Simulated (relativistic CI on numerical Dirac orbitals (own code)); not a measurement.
# Energy levels of Th³⁰⁺

Method of calculation: Dirac-Coulomb-Breit CI, KLI orbitals optimised for each configuration, a model potential for QED, unscaled Slater integrals (own radial code, finite nucleus).

Configurations in the expansion (outside the closed core [Ar] 3d10 4s2): 4p6 4d10 4f14, 4p6 4d10 4f13 5s, 4p6 4d10 4f12 5s2, 4p6 4d10 4f13 5p, 4p6 4d10 4f12 5s 5p, 4p6 4d10 4f12 5p2, 4p6 4d10 4f13 5d, 4p6 4d10 4f12 5s 5d, 4p6 4d9 4f13 5s2, 4p6 4d10 4f12 5p 5d, 4p6 4d9 4f14 5s, 4p6 4d10 4f13 5f, 4p6 4d9 4f13 5s 5p, 4p6 4d10 4f13 6s, 4p6 4d10 4f12 5d2, 4p6 4d9 4f14 5p, 4p6 4d10 4f13 6p, 4p6 4d9 4f13 5p2, 4p6 4d10 4f13 5g, 4p6 4d9 4f13 5s 5d, 4p6 4d10 4f13 6d, 4p5 4d10 4f13 5s2, 4p6 4d8 4f14 5s2, 4p6 4d9 4f14 5d, 4p6 4d9 4f13 5p 5d, 4p6 4d10 4f13 6f, 4p6 4d10 4f13 7s, 4p6 4d10 4f13 7p, 4p5 4d10 4f13 5s 5p, 4p6 4d8 4f14 5s 5p, 4p5 4d10 4f14 5s, 4p6 4d9 4f13 5d2, 4p6 4d9 4f14 5f, 4p5 4d10 4f13 5p2, 4p6 4d8 4f14 5p2, 4p6 4d9 4f14 6s. Levels of other configurations are missing.

```tsv
No.	Configuration	Term	J	E (cm⁻¹)	%	jj configuration (%)
1	4p6 4d10 4f14	1S	0	0	100	closed (100)
2	4p6 4d10 4f13 5s	3F°	4	1061385	100	4f7/2^7 5s (100)
3	4p6 4d10 4f13 5s	3F°	3	1068008	51	4f7/2^7 5s (99)
4	4p6 4d10 4f13 5s	3F°	2	1140662	100	4f5/2^5 4f7/2^8 5s (100)
5	4p6 4d10 4f13 5s	1F°	3	1146654	51	4f5/2^5 4f7/2^8 5s (99)
6	4p6 4d10 4f13 5p	3D	3	1582893	58	4f7/2^7 5p1/2 (100)
7	4p6 4d10 4f13 5p	3G	4	1588070	43	4f7/2^7 5p1/2 (100)
8	4p6 4d10 4f13 5p	3G	3	1663506	76	4f5/2^5 4f7/2^8 5p1/2 (100)
9	4p6 4d10 4f13 5p	3F	2	1673104	42	4f5/2^5 4f7/2^8 5p1/2 (100)
10	4p6 4d10 4f13 5p	3G	5	2099475	100	4f7/2^7 5p3/2 (100)
11	4p6 4d10 4f13 5p	1D	2	2101915	51	4f7/2^7 5p3/2 (98)
12	4p6 4d10 4f13 5p	1F	3	2113255	43	4f7/2^7 5p3/2 (100)
13	4p6 4d10 4f13 5p	3F	4	2124572	72	4f7/2^7 5p3/2 (100)
14	4p6 4d10 4f13 5p	3D	1	2166855	100	4f5/2^5 4f7/2^8 5p3/2 (100)
15	4p6 4d10 4f13 5p	3G	4	2184383	53	4f5/2^5 4f7/2^8 5p3/2 (100)
16	4p6 4d10 4f12 5s2	3H	6	2186367	95	4f7/2^6 (96)
17	4p6 4d10 4f13 5p	3F	2	2193579	57	4f5/2^5 4f7/2^8 5p3/2 (98)
18	4p6 4d10 4f12 5s2	3F	4	2198364	60	4f7/2^6 (99)
19	4p6 4d10 4f13 5p	3F	3	2202174	49	4f5/2^5 4f7/2^8 5p3/2 (100)
20	4p6 4d10 4f12 5s2	1D	2	2238954	51	4f7/2^6 (93)
21	4p6 4d10 4f12 5s2	3H	5	2261683	99	4f5/2^5 4f7/2^7 (99)
22	4p6 4d10 4f12 5s2	3F	4	2275240	35	4f5/2^5 4f7/2^7 (98)
23	4p6 4d10 4f12 5s2	3F	3	2279115	99	4f5/2^5 4f7/2^7 (99)
24	4p6 4d10 4f12 5s2	3P	0	2304583	71	4f7/2^6 (91)
25	4p6 4d10 4f12 5s2	3P	2	2316730	56	4f5/2^5 4f7/2^7 (85)
26	4p6 4d10 4f12 5s2	1I	6	2331266	95	4f5/2^5 4f7/2^7 (96)
27	4p6 4d10 4f12 5s2	3P	1	2343387	99	4f5/2^5 4f7/2^7 (99)
28	4p6 4d10 4f12 5s2	3H	4	2348201	65	4f5/2^4 4f7/2^8 (98)
29	4p6 4d10 4f12 5s2	1D	2	2388501	48	4f5/2^4 4f7/2^8 (90)
30	4p6 4d10 4f12 5s2	1S	0	2482917	71	4f5/2^4 4f7/2^8 (91)
31	4f12(3H) 5s<4H> 5p	5G°	6	2644583	43	4f7/2^6 5s 5p1/2 (96)
32	4p6 4d10 4f12 5s 5p	3G°	4	2658170	21	4f7/2^6 5s 5p1/2 (99)
33	4f12(3H) 5s<4H> 5p	3I°	7	2683348	43	4f7/2^6 5s 5p1/2 (95)
34	4f12(3H) 5s<2H> 5p	3I°	6	2684941	27	4f7/2^6 5s 5p1/2 (94)
35	4f12(3H) 5s<2H> 5p	3G°	5	2687353	33	4f7/2^6 5s 5p1/2 (92)
36	4f12(3F) 5s<4F> 5p	3G°	5	2695926	36	4f7/2^6 5s 5p1/2 (97)
37	4f12(3F) 5s<2F> 5p	3F°	3	2697353	25	4f7/2^6 5s 5p1/2 (97)
38	4f12(1G) 5s<2G> 5p	3H°	4	2697809	22	4f7/2^6 5s 5p1/2 (97)
39	4f12(1D) 5s<2D> 5p	3F°	2	2699474	27	4f7/2^6 5s 5p1/2 (93)
40	4f12(3H) 5s<4H> 5p	5I°	5	2725023	28	4f5/2^5 4f7/2^7 5s 5p1/2 (95)
41	4f12(1D) 5s<2D> 5p	3D°	1	2733282	46	4f7/2^6 5s 5p1/2 (89)
42	4f12(3F) 5s<4F> 5p	5G°	3	2734458	33	4f7/2^6 5s 5p1/2 (55)
43	4f12(1G) 5s<2G> 5p	3G°	4	2735163	23	4f5/2^5 4f7/2^7 5s 5p1/2 (98)
44	4f12(1D) 5s<2D> 5p	3F°	2	2738086	25	4f7/2^6 5s 5p1/2 (90)
45	4p6 4d10 4f12 5s 5p	3D°	3	2743031	22	4f5/2^5 4f7/2^7 5s 5p1/2 (59)
46	4p6 4d10 4f12 5s 5p	3H°	5	2760564	22	4f5/2^5 4f7/2^7 5s 5p1/2 (97)
47	4f12(3H) 5s<4H> 5p	5I°	6	2761679	31	4f5/2^5 4f7/2^7 5s 5p1/2 (97)
48	4f12(1S) 5s<2S> 5p	3P°	0	2764614	49	4f7/2^6 5s 5p1/2 (90)
49	4p6 4d10 4f12 5s 5p	3G°	4	2767760	25	4f5/2^5 4f7/2^7 5s 5p1/2 (98)
50	4f12(3F) 5s<4F> 5p	5F°	2	2769362	28	4f5/2^5 4f7/2^7 5s 5p1/2 (90)
51	4f12(1G) 5s<2G> 5p	3F°	4	2774947	20	4f5/2^5 4f7/2^7 5s 5p1/2 (94)
52	4f12(3F) 5s<4F> 5p	3G°	5	2776288	26	4f5/2^5 4f7/2^7 5s 5p1/2 (98)
53	4f12(3H) 5s<4H> 5p	3G°	3	2780269	25	4f5/2^5 4f7/2^7 5s 5p1/2 (96)
54	4f12(3F) 5s<4F> 5p	5G°	4	2780712	31	4f5/2^5 4f7/2^7 5s 5p1/2 (98)
55	4f12(3F) 5s<2F> 5p	3G°	3	2780996	29	4f5/2^5 4f7/2^7 5s 5p1/2 (97)
56	4f12(3F) 5s<2F> 5p	3F°	2	2790203	31	4f5/2^5 4f7/2^7 5s 5p1/2 (95)
57	4f12(1I) 5s<2I> 5p	3K°	6	2794670	42	4f5/2^5 4f7/2^7 5s 5p1/2 (96)
58	4f12(3P) 5s<4P> 5p	5D°	1	2796960	66	4f5/2^5 4f7/2^7 5s 5p1/2 (76)
59	4f12(3P) 5s<4P> 5p	5P°	1	2802718	34	4f7/2^6 5s 5p1/2 (67)
60	4f12(1G) 5s<2G> 5p	3H°	4	2811716	36	4f5/2^4 4f7/2^8 5s 5p1/2 (95)
61	4f12(3P) 5s<2P> 5p	3D°	2	2817456	22	4f5/2^5 4f7/2^7 5s 5p1/2 (77)
62	4f12(3P) 5s<4P> 5p	3D°	3	2817529	25	4f5/2^5 4f7/2^7 5s 5p1/2 (89)
63	4f12(3P) 5s<2P> 5p	3P°	1	2823282	32	4f5/2^5 4f7/2^7 5s 5p1/2 (80)
64	4f12(1I) 5s<2I> 5p	3H°	6	2827980	42	4f5/2^5 4f7/2^7 5s 5p1/2 (95)
65	4f12(1I) 5s<2I> 5p	3K°	7	2831891	45	4f5/2^5 4f7/2^7 5s 5p1/2 (95)
66	4f12(1I) 5s<2I> 5p	3I°	5	2836432	37	4f5/2^5 4f7/2^7 5s 5p1/2 (95)
67	4f12(3P) 5s<4P> 5p	5D°	2	2843870	42	4f5/2^5 4f7/2^7 5s 5p1/2 (89)
68	4f12(3P) 5s<2P> 5p	3D°	1	2846114	58	4f5/2^5 4f7/2^7 5s 5p1/2 (95)
69	4f12(3P) 5s<2P> 5p	3P°	0	2846680	51	4f5/2^5 4f7/2^7 5s 5p1/2 (97)
70	4f12(3H) 5s<2H> 5p	3I°	5	2849582	35	4f5/2^4 4f7/2^8 5s 5p1/2 (97)
```

Energies count from the lowest computed level; ° marks odd parity. Percentages are summed over parent terms; the parents shown are those of the largest component, closed shells are left out there, and <> holds an intermediate term. Filled j subshells are mostly left out of the jj labels.

The mean weight of the leading LS term, summed over parents, in these 70 levels is 49 %, and that of the leading jj configuration (from the same eigenvectors) 94 %, so jj coupling describes them better and the LS labels are nominal.

At this charge energies of transitions that change n are usually good to better than 1 %, and those within a shell (Δn = 0) to a few per cent.

LS names give the leading component of a level, which can be under half, so a name can repeat, a term be missing and a line seem to break the LS rules.

Time and hardware: the run behind this took 11 s of wall time on one thread (processor not recorded).
